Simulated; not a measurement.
One change: `BN=CC` becomes `C/C=[N]\[GeH3]`.

PBE0-D4/def2-TZVP geometries, multiplicity 1.

Scalar relativity is left out up to krypton.

| property | `BN=CC` |
| --- | --- |
| size of the dipole moment (ωB97M-V/def2-TZVPP) / D | 2.79 |
| HOMO–LUMO gap (PBE0/def2-TZVPP) / eV | 7.26 |
| HOMO energy (PBE0/def2-TZVPP) / eV | -7.71 |
| LUMO energy (PBE0/def2-TZVPP) / eV | -0.46 |
| LUMO energy (B3LYP/def2-TZVPP) / eV | -0.71 |
| size of the dipole moment (B3LYP/def2-TZVPP) / D | 2.72 |

(1) What does the change do to each property? (Best estimate.)

Results:

(1) The calculation gave: 
```csv
property,`C/C=[N]\[GeH3]`,shift
size of the dipole moment (ωB97M-V/def2-TZVPP) / D,2.11,-0.68
HOMO–LUMO gap (PBE0/def2-TZVPP) / eV,6.36,-0.90
HOMO energy (PBE0/def2-TZVPP) / eV,-6.79,0.92
LUMO energy (PBE0/def2-TZVPP) / eV,-0.43,0.03
LUMO energy (B3LYP/def2-TZVPP) / eV,-0.68,0.03
size of the dipole moment (B3LYP/def2-TZVPP) / D,2.10,-0.62
```

Dipoles are sizes alone; their direction can turn.

B3LYP here is the variant with VWN-RPA as its local correlation; programs differ in this.

Positive LUMOs are unbound, so they and the gaps depend on the basis.

Wall-clock times of runs on species here (10 to 11 atoms): PBE0-D4/def2-TZVPP single point (2 runs), 2 to 3 s each on 2 to 4 threads; PBE0-D4/def2-TZVP vibrational analysis, 1.7 min on 2 threads. They ran on Arm Neoverse V1 or Arm Neoverse V2. The hosts were shared, and the program was a development build.
